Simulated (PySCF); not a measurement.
C3H7BO2, SMILES OCB1CCO1.

Coordinates come from a B3LYP-D3(BJ)/def2-SVP optimisation. This is a generated structure with no PubChem entry under its InChIKey; it may be hypothetical. The values are those of a single conformer.

Two levels are set side by side: TDA-PBE/def2-SVPD (PySCF) and TDA-B3LYP/def2-SVPD (PySCF). Vertical, same geometry. The lowest singlet is HOMO→LUMO 99 % with PBE and HOMO→LUMO 87 % with the other functional; states are paired by order. Differences are taken from unrounded values.

| quantity | TDA-PBE |
|---|---|
| lowest singlet excitation (eV) | 5.28 |
| lowest triplet excitation (TDA) (eV) | 4.99 |

These are the TDA-PBE values. What does TDA-B3LYP give? (An estimate is asked for; the answer gives what the named calculation found.)


| quantity | TDA-B3LYP | TDA-PBE minus TDA-B3LYP |
|---|---|---|
| lowest singlet excitation (eV) | 6.15 | -0.87 |
| lowest triplet excitation (TDA) (eV) | 5.79 | -0.80 |

A lower first singlet is the usual sign of a functional without exact exchange. Differences between two approximate levels are no errors against the true value.

Rough cost on one machine, each run with all the roots and properties that it gave: TDA-B3LYP against TDA-PBE about 3 times.
